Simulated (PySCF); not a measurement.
Two species compared at the same levels of theory.

First species: 2-methyl-3-butenoic acid, C₅H₈O₂.
SMILES: `C=C[C@H](C)C(=O)O`

Second species: 1-ethylpyrazole, C5H8N2.
Atom-mapped SMILES: `[CH3:1][CH2:2][n:3]1[cH:4][cH:5][cH:6][n:7]1` (hydrogens: H8, H9, H10 on C1; H11, H12 on C2; H13 on C4; H14 on C5; H15 on C6)

Levels: CAM-B3LYP/def2-SVPD for dipole moment, HOMO energy, LUMO energy, HOMO–LUMO gap, static isotropic polarisability and electronic spatial extent ⟨r²⟩ about the centre of nuclear charge; TDDFT CAM-B3LYP/def2-SVPD for lowest singlet excitation; TDA CAM-B3LYP/def2-SVPD for lowest triplet excitation (Tamm–Dancoff); GFN2-xTB for rotational constant A and rotational constant C. Geometries: GFN2-xTB. Each species is one conformer at its optimised geometry, gas phase, non-relativistic unless stated; the electronic structure was computed with PySCF and density fitting.

The conformers computed, where there is a choice (atom-mapped SMILES and torsion angles):
- `[CH2:1]=[CH:2][C@H:3]([CH3:4])[C:5](=[O:6])[OH:7]`: C1–C2–C3–C4 -129°, C2–C3–C5–O6 80°, H–O7–C5–C3 177°
- `[CH3:1][CH2:2][n:3]1[cH:4][cH:5][cH:6][n:7]1`: C1–C2–N3–C4 85°

Values for the first species:

| Property | Result |
| --- | --- |
| Dipole moment | 1.67 D |
| HOMO energy | -9.07 eV |
| LUMO energy | 0.66 eV |
| HOMO–LUMO gap | 9.73 eV |
| Lowest singlet excitation | 5.79 eV |
| Lowest triplet excitation (Tamm–Dancoff) | 4.42 eV |
| Static isotropic polarisability | 67.8 au |
| Electronic spatial extent ⟨r²⟩ about the centre of nuclear charge | 799 bohr² |
| Rotational constant A | 3.475 GHz |
| Rotational constant C | 1.661 GHz |

**Question.** Estimate the same properties for the second species, and the change in each.

**Answer.** 
| property | first | second | second less first |
| --- | --- | --- | --- |
| dipole moment | 1.67 D | 2.37 D | +0.70 D |
| HOMO energy | -9.07 eV | -8.38 eV | +0.69 eV |
| LUMO energy | 0.66 eV | 1.29 eV | +0.63 eV |
| HOMO–LUMO gap | 9.73 eV | 9.67 eV | -0.06 eV |
| lowest singlet excitation | 5.79 eV | 6.63 eV | +0.84 eV |
| lowest triplet excitation (Tamm–Dancoff) | 4.42 eV | 4.74 eV | +0.32 eV |
| static isotropic polarisability | 67.8 au | 70.6 au | +2.8 au |
| electronic spatial extent ⟨r²⟩ about the centre of nuclear charge | 799 bohr² | 738 bohr² | -61 bohr² |
| rotational constant A | 3.475 GHz | 6.830 GHz | +3.355 GHz |
| rotational constant C | 1.661 GHz | 1.785 GHz | +0.124 GHz |

On the first: S1 lies 3.94 eV below the HOMO–LUMO gap; its leading configuration is HOMO→LUMO, weight 0.35, beside HOMO−1→LUMO, weight 0.34. In wavenumbers S1 is 46700 cm⁻¹ (1 eV = 8065.54 cm⁻¹).

On the second: The vertical singlet–triplet gap S1 − T1 is 1.89 eV (TDDFT singlet less Tamm–Dancoff triplet; S1: HOMO→LUMO+1, weight 0.38, beside HOMO→LUMO, weight 0.30; T1: HOMO−1→LUMO+1, weight 0.38, beside HOMO→LUMO+1, weight 0.20). S1 lies 3.04 eV below the HOMO–LUMO gap; its leading configuration is HOMO→LUMO+1, weight 0.38, beside HOMO→LUMO, weight 0.30.

Time and hardware: of two timed runs behind this (TDDFT CAM-B3LYP/def2-SVPD; inputs of 15 atoms), the shorter took 47 s of wall time and the longer 49 s, on one thread (processor not recorded).
